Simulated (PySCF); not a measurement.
Precursor series Zr Cl-CH3. Isolated molecules, 0 K electronic values unless said otherwise. One relaxed conformer stands for each flexible species; it need not be the lowest.

The HOMO–LUMO gap from two functionals at the same geometries (BP86-D3(BJ)/def2-SVP), both in PySCF: PBE-D3(BJ)/def2-TZVP and TPSSh-D3(BJ)/def2-TZVP. 

```
species                                      PBE-D3(BJ)/def2-TZVP (eV)
-------------------------------------------  -------------------------
0 of 4 Cl replaced by CH3                                         4.79
2 of 4 Cl replaced by CH3 ([Zr(Cl)2(CH3)2])                       4.00
3 of 4 Cl replaced by CH3 ([Zr(Cl)(CH3)3])                        4.03
4 of 4 Cl replaced by CH3 ([Zr(CH3)4])                            4.32
```

**Question.** What does TPSSh-D3(BJ)/def2-TZVP give for each?

**Answer.** 
- 0 of 4 Cl replaced by CH3: 5.80
- 2 of 4 Cl replaced by CH3 ([Zr(Cl)2(CH3)2]): 5.09
- 3 of 4 Cl replaced by CH3 ([Zr(Cl)(CH3)3]): 5.14
- 4 of 4 Cl replaced by CH3 ([Zr(CH3)4]): 5.47
Over these rows, drawn at random from the members with no instability flagged (it was tested for open shells, ions and some series alone), PBE minus TPSSh-D3(BJ): mean -1.09 eV, from -1.15 eV to -1.01 eV.
